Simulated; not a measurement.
Reactions of CH₃AlClFS (`C[S][Al]([F])[Cl]`).

Gas-phase electronic energies from the program, PBE0-D4/def2-TZVP geometries. CCSD(T)/CBS is the MP2 limit (def2-TZVPP, def2-QZVPP) plus CCSD(T) − MP2 in def2-TZVPP, frozen cores. This one scheme is used for every species. Functionals use def2-TZVPP. Elements past krypton have def2 core potentials. For Ga, Se, Sn outer-core shells are correlated without core-valence functions, which leaves a few kJ/mol of doubt a bond. Scalar relativity is left out up to krypton. One conformer a species, not always the lowest.

```csv
reaction,PBE0-D4 (kcal/mol),ωB97M-V (kcal/mol),r2SCAN-D4 (kcal/mol)
`C[S][Al]([F])[Cl]` + `C[SiH2]C(C)S` → `C[SiH2][Al]([F])[Cl]` + `CSC(C)S`,29.0,32.0,31.2
`C[S][Al]([F])[Cl]` + H₂Se → `[F][Al]([Cl])[SeH]` + CH₃SH,-3.0,-2.8,-2.5
`C[S][Al]([F])[Cl]` + `C[O][Sn]([CH3])([F])[Si](C)(C)C` → `C[Si](C)(C)[Al]([F])[Cl]` + `C[O][Sn]([CH3])([F])[S]C`,16.2,17.6,17.6
`C[S][Al]([F])[Cl]` + `C=C(F)F` → `[F][Al]([F])[Cl]` + `C=C(F)SC`,-19.6,-21.3,-21.2
`C[S][Al]([F])[Cl]` + CH₃OH → `C[O][Al]([F])[Cl]` + CH₃SH,-4.0,-6.2,-5.6
`C[S][Al]([F])[Cl]` + `[SiH3][GaH2]` → `[CH3][GaH][SiH3]` + `[F][Al]([SH])[Cl]`,-12.2,-12.5,-12.7
`C[S][Al]([F])[Cl]` + CH₃NH₂ → `C[NH][Al]([F])[Cl]` + CH₃SH,4.3,2.7,3.5
`C[S][Al]([F])[Cl]` + `C[SeH]` → `C[Se][Al]([F])[Cl]` + CH₃SH,-2.3,-2.0,-1.8
`C[S][Al]([F])[Cl]` + `N[SiH2][SiH2]F` → `C[SiH](F)[SiH2]N` + `[F][Al]([SH])[Cl]`,-16.0,-16.5,-16.6
`C[S][Al]([F])[Cl]` + `NB(N)O[SiH3]` → `C[S][Al]([NH2])[F]` + `NB(Cl)O[SiH3]`,16.5,16.2,16.3
```

Question: Give the CCSD(T)/CBS values in the same order. (Best estimate.)

Answer: Computed: 31.0, -3.2, 16.9, -24.5, -5.9, -13.6, 3.1, -2.6, -16.1, 16.2 kcal/mol.

Largest T1 diagnostic: 0.013, for `[SiH3][GaH2]`.

Wall times of runs on species here (3 to 24 atoms): PBE0-D4/def2-TZVPP single point (27 runs), 0.35 to 15 s each on 2 to 6 threads, plus one NVIDIA H100 GPU for 4 of the runs; PBE0-D4/def2-TZVP vibrational analysis (22 runs), 4.5 s to 4.2 min each on 2 to 4 threads, plus one NVIDIA H100 GPU for 2 of the runs. They ran on various AMD EPYC, Arm Neoverse and Intel Xeon processors (where recorded). Some hosts and some GPUs were shared, and the program was a development build.
